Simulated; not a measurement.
Relaxation of C3H9OSi (intended: SMILES [CH2][Si](C)(C)O; flat 2D drawing taken as the geometry). Method: PBE0/def2-TZVP, unrestricted as run.

Input:
```yaml
crystal:
  periodic: [false, false, false]
  atoms:
    - { symbol: C, position_ang: [-1.4631, 1.4321, 0.0] }
    - { symbol: Si, position_ang: [0.0216, 0.3675, 0.0] }
    - { symbol: C, position_ang: [1.5063, -0.6971, 0.0] }
    - { symbol: C, position_ang: [-1.043, -1.1172, 0.0] }
    - { symbol: O, position_ang: [1.0862, 1.8522, 0.0] }
    - { symbol: H, position_ang: [-1.3575, 2.5016, 0.0] }
    - { symbol: H, position_ang: [-2.4902, 1.1111, 0.0] }
    - { symbol: H, position_ang: [2.389, -1.3301, 0.0] }
    - { symbol: H, position_ang: [2.2418, 0.1016, 0.0] }
    - { symbol: H, position_ang: [0.9867, -1.6484, 0.0] }
    - { symbol: H, position_ang: [-1.6752, -1.9988, 0.0] }
    - { symbol: H, position_ang: [-0.2452, -1.8519, 0.0] }
    - { symbol: H, position_ang: [-1.995, -0.5973, 0.0] }
    - { symbol: H, position_ang: [2.0377, 1.8748, 0.0] }
basis:
  gaussian: { orbitals: def2-TZVP }
hamiltonian:
  xc: pbe0
magnetization:
  spin_polarized: true
  initial_magnetization: 1
relax:
  f_tol: 0.004
  max_steps: 150
  escape_saddle: false
```

Output:

```
[...]
relax step  42: F+E_penalty+E_count = -13176.01008269 eV  Δ(F+E_penalty+E_count) = -7.996e-4 eV  max|allowed force component| = 1.799e-2 eV/Å  Δτ_max = 0.0500 Å  (33 SCF iters, accepted)
these checks for a lower state are left out or cut short: starts, cluster_reference, orbital_swaps, neighbouring_geometries, increment
integrals: 0.14 GiB planned
1355 factors; their error is unknown
mean field: 1.69 GiB planned
mean field -13176.01056344 eV, -484.2094571857 hartree, gradient 1.1e-5 eV, S^2 0.754380; 0 other end points of the search recorded, 0 dependent functions left out
the calculation of the forces begins
reference -13176.01059778 eV, -484.2094584476 hartree; 25, 24 occupied and 190, 191 virtual orbitals, 1355 factors
relax step  43: F+E_penalty+E_count = -13176.01056344 eV  Δ(F+E_penalty+E_count) = -4.808e-4 eV  max|allowed force component| = 1.062e-1 eV/Å  Δτ_max = 0.0731 Å  (34 SCF iters, accepted)
these checks for a lower state are left out or cut short: starts, cluster_reference, orbital_swaps, neighbouring_geometries, increment
integrals: 0.14 GiB planned
1355 factors; their error is unknown
mean field: 1.69 GiB planned
mean field -13176.01052918 eV, -484.2094559266 hartree, gradient 1.6e-5 eV, S^2 0.754367; 0 other end points of the search recorded, 0 dependent functions left out
the calculation of the forces begins
reference -13176.01056350 eV, -484.2094571880 hartree; 25, 24 occupied and 190, 191 virtual orbitals, 1355 factors
relax step  44: F+E_penalty+E_count = -13176.01052918 eV  Δ(F+E_penalty+E_count) = +3.426e-5 eV  max|allowed force component| = 7.777e-2 eV/Å  Δτ_max = 0.0297 Å  (33 SCF iters, rejected (line search))
these checks for a lower state are left out or cut short: starts, cluster_reference, orbital_swaps, neighbouring_geometries, increment
integrals: 0.14 GiB planned
1355 factors; their error is unknown
mean field: 1.69 GiB planned
mean field evaluation 352: about -13176.0110 eV, gradient 9.4e-6 eV
mean field -13176.01095342 eV, -484.2094715173 hartree, gradient 9.4e-6 eV, S^2 0.754370; 0 other end points of the search recorded, 0 dependent functions left out
the calculation of the forces begins
reference -13176.01098775 eV, -484.2094727788 hartree; 25, 24 occupied and 190, 191 virtual orbitals, 1355 factors
relax step  45: F+E_penalty+E_count = -13176.01095342 eV  Δ(F+E_penalty+E_count) = -3.900e-4 eV  max|allowed force component| = 3.474e-2 eV/Å  Δτ_max = 0.0149 Å  (34 SCF iters, accepted)
these checks for a lower state are left out or cut short: starts, cluster_reference, orbital_swaps, neighbouring_geometries, increment
integrals: 0.14 GiB planned
1355 factors; their error is unknown
mean field: 1.69 GiB planned
mean field -13176.01114507 eV, -484.2094785602 hartree, gradient 1.1e-5 eV, S^2 0.754365; 0 other end points of the search recorded, 0 dependent functions left out
the calculation of the forces begins
reference -13176.01117936 eV, -484.2094798204 hartree; 25, 24 occupied and 190, 191 virtual orbitals, 1355 factors
relax step  46: F+E_penalty+E_count = -13176.01114507 eV  Δ(F+E_penalty+E_count) = -1.916e-4 eV  max|allowed force component| = 1.839e-2 eV/Å  Δτ_max = 0.0305 Å  (34 SCF iters, accepted)
these checks for a lower state are left out or cut short: starts, cluster_reference, orbital_swaps, neighbouring_geometries, increment
integrals: 0.14 GiB planned
1355 factors; their error is unknown
mean field: 1.69 GiB planned
mean field -13176.01123333 eV, -484.2094818036 hartree, gradient 1.0e-5 eV, S^2 0.754363; 0 other end points of the search recorded, 0 dependent functions left out
the calculation of the forces begins
reference -13176.01126757 eV, -484.2094830621 hartree; 25, 24 occupied and 190, 191 virtual orbitals, 1355 factors
relax step  47: F+E_penalty+E_count = -13176.01123333 eV  Δ(F+E_penalty+E_count) = -8.826e-5 eV  max|allowed force component| = 1.245e-2 eV/Å  Δτ_max = 0.0280 Å  (34 SCF iters, accepted)
these checks for a lower state are left out or cut short: starts, cluster_reference, orbital_swaps, neighbouring_geometries, increment
integrals: 0.14 GiB planned
1355 factors; their error is unknown
mean field: 1.69 GiB planned
mean field -13176.01125674 eV, -484.2094826641 hartree, gradient 9.0e-6 eV, S^2 0.754360; 0 other end points of the search recorded, 0 dependent functions left out
the calculation of the forces begins
reference -13176.01129097 eV, -484.2094839218 hartree; 25, 24 occupied and 190, 191 virtual orbitals, 1355 factors
relax step  48: F+E_penalty+E_count = -13176.01125674 eV  Δ(F+E_penalty+E_count) = -2.342e-5 eV  max|allowed force component| = 6.090e-3 eV/Å  Δτ_max = 0.0125 Å  (35 SCF iters, accepted)
these checks for a lower state are left out or cut short: starts, cluster_reference, orbital_swaps, neighbouring_geometries, increment
integrals: 0.14 GiB planned
1355 factors; their error is unknown
mean field: 1.69 GiB planned
mean field -13176.01126370 eV, -484.2094829196 hartree, gradient 1.3e-5 eV, S^2 0.754360; 0 other end points of the search recorded, 0 dependent functions left out
the calculation of the forces begins
reference -13176.01129791 eV, -484.2094841769 hartree; 25, 24 occupied and 190, 191 virtual orbitals, 1355 factors
relax step  49: F+E_penalty+E_count = -13176.01126370 eV  Δ(F+E_penalty+E_count) = -6.952e-6 eV  max|allowed force component| = 1.236e-3 eV/Å  Δτ_max = 0.0065 Å  (28 SCF iters, accepted)
these checks for a lower state are left out or cut short: starts, cluster_reference, orbital_swaps, neighbouring_geometries, increment
integrals: 0.14 GiB planned
1355 factors; their error is unknown
mean field: 1.69 GiB planned
mean field evaluation 384: about -13176.0113 eV, gradient 2.1e-5 eV
mean field -13176.01126349 eV, -484.2094829121 hartree, gradient 2.1e-5 eV, S^2 0.754359; 0 other end points of the search recorded, 0 dependent functions left out
the calculation of the forces begins
reference -13176.01129770 eV, -484.2094841692 hartree; 25, 24 occupied and 190, 191 virtual orbitals, 1355 factors
relax step  50: F+E_penalty+E_count = -13176.01126349 eV  Δ(F+E_penalty+E_count) = +2.050e-7 eV  max|allowed force component| = 4.410e-3 eV/Å  Δτ_max = 0.0047 Å  (27 SCF iters, rejected (line search))
these checks for a lower state are left out or cut short: starts, cluster_reference, orbital_swaps, neighbouring_geometries, increment
integrals: 0.14 GiB planned
1355 factors; their error is unknown
mean field: 1.69 GiB planned
mean field -13176.01126475 eV, -484.2094829585 hartree, gradient 1.5e-5 eV, S^2 0.754360; 0 other end points of the search recorded, 0 dependent functions left out
the calculation of the forces begins
reference -13176.01129896 eV, -484.2094842157 hartree; 25, 24 occupied and 190, 191 virtual orbitals, 1355 factors
relax step  51: F+E_penalty+E_count = -13176.01126475 eV  Δ(F+E_penalty+E_count) = -1.058e-6 eV  max|allowed force component| = 1.658e-3 eV/Å  Δτ_max = 0.0023 Å  (27 SCF iters, accepted)
integrals: 0.14 GiB planned
1355 factors; their error is unknown
mean field: 1.69 GiB planned
mean field -13176.01126475 eV, -484.2094829585 hartree, gradient 1.8e-5 eV, S^2 0.754360; 1 other end points of the search recorded, 0 dependent functions left out
the calculation of the forces begins
reference -13176.01129896 eV, -484.2094842157 hartree; 25, 24 occupied and 190, 191 virtual orbitals, 1355 factors
Total energy: -13176.01129896 eV, -484.2094842157 hartree
Atom 0 at    -0.803318     1.564531    -0.644309 Å, force     0.001524     0.001658    -0.000613 eV/Å
Atom 1 at     0.032876     0.168064     0.234038 Å, force    -0.001214    -0.000307    -0.000966 eV/Å
Atom 2 at     1.434701    -0.458307    -0.832059 Å, force     0.000171    -0.000120    -0.000033 eV/Å
Atom 3 at    -1.164620    -1.200694     0.641634 Å, force     0.000374    -0.000162    -0.000105 eV/Å
Atom 4 at     0.586555     0.681961     1.711804 Å, force     0.000119    -0.000130     0.000330 eV/Å
Atom 5 at    -1.531743     2.208241    -0.157228 Å, force    -0.000883    -0.000320     0.000232 eV/Å
Atom 6 at    -0.635266     1.801005    -1.691615 Å, force    -0.000374    -0.000663     0.000284 eV/Å
Atom 7 at     1.060967    -0.826158    -1.792076 Å, force    -0.000075     0.000130     0.000144 eV/Å
Atom 8 at     2.163356     0.329822    -1.041033 Å, force    -0.000238     0.000036     0.000111 eV/Å
Atom 9 at     1.960408    -1.279717    -0.338638 Å, force     0.000330    -0.000257     0.000069 eV/Å
Atom 10 at    -1.992176    -0.823830     1.247063 Å, force     0.000104     0.000200    -0.000000 eV/Å
Atom 11 at    -0.661866    -1.988242     1.209574 Å, force    -0.000072    -0.000384     0.000197 eV/Å
Atom 12 at    -1.581384    -1.646120    -0.264956 Å, force     0.000038     0.000177     0.000200 eV/Å
Atom 13 at     1.131609     1.469544     1.717801 Å, force     0.000198     0.000141     0.000151 eV/Å
Dipole moment:     0.077716     0.151533    -0.212961 e Å
```

Vibrations at the relaxed geometry, end of the output:

```
Atom 6 at    -0.635266     1.801005    -1.691615 Å, force    -0.000388    -0.000624     0.000266 eV/Å
Atom 7 at     1.060967    -0.826158    -1.792076 Å, force    -0.000040     0.000114     0.000091 eV/Å
Atom 8 at     2.163356     0.329822    -1.041033 Å, force    -0.000310     0.000068     0.000203 eV/Å
Atom 9 at     1.960408    -1.279717    -0.338638 Å, force     0.000346    -0.000243     0.000085 eV/Å
Atom 10 at    -1.992176    -0.823830     1.247063 Å, force     0.000122     0.000212     0.000011 eV/Å
Atom 11 at    -0.661866    -1.988242     1.209574 Å, force    -0.000089    -0.000346     0.000281 eV/Å
Atom 12 at    -1.581384    -1.646120    -0.264956 Å, force     0.000092     0.000204     0.000204 eV/Å
Atom 13 at     1.131609     1.469544     1.717801 Å, force     0.000258     0.000104     0.000107 eV/Å
Dipole moment:     0.077714     0.151539    -0.212963 e Å
Vibrations: 99.71 142.95 159.23 178.36 197.32 234.65 238.10 278.66 293.25 590.72 626.04 666.71 689.42 736.26 745.18 785.93 798.80 848.77 886.18 914.13 1271.82 1276.69 1394.54 1442.12 1443.38 1450.80 1456.11 3043.85 3049.22 3124.10 3130.93 3131.73 3133.30 3138.53 3222.93 3924.84 cm⁻¹, zero-point energy 3.021822 eV
```

Outcome: the intended bonds are there; minimum. The run left the plane of its flat start without a push: numerical noise or an electronic solution of lower symmetry broke it. <S²> = 0.75. Bonds are judged by distance (1.2 times the sum of covalent radii, 1.32 for bridging hydrogen, 1.5 where pieces are held stiffly; atoms across a flat four-ring of two O, N, S or halogen bridges, and doubly bridged s-block atoms, are not joined).
